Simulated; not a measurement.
Species: sum formula NH4Cl, net charge 0, singlet state. 
Structure (B3LYP-D3(BJ)/def2-TZVP minimum search):
```xyz
6

N     -0.0162    -0.0076    -1.8900
H      0.9291     0.0057    -2.2561
H     -0.5062     0.8049    -2.2471
H     -0.4807    -0.8378    -2.2407
Cl     0.0101     0.0048     1.1842
H     -0.0014    -0.0006    -0.1579
```
Charge 0, spin multiplicity 1.

Basis-set convergence of Hartree-Fock and CCSD correlation energies (hartree) with the program. Cores are frozen in the correlated levels unless marked. No spin-orbit coupling. No relativistic terms.

```tsv
basis	functions	E(HF)	E(corr, CCSD)
def2-SVP	52	-516.09747	-0.36718
def2-TZVPP	129	-516.32678	-0.47625
def2-QZVPP	247	-516.34277	-0.50913
```

Extrapolating the two largest sets (X = 3 and 4) as X^-3: E(corr) = (64·(-0.50913) - 27·(-0.47625))/37 = -0.5331 Eh, an estimate of the basis-set limit. The largest set recovers 95.5 % of it, the smallest 68.9 %.
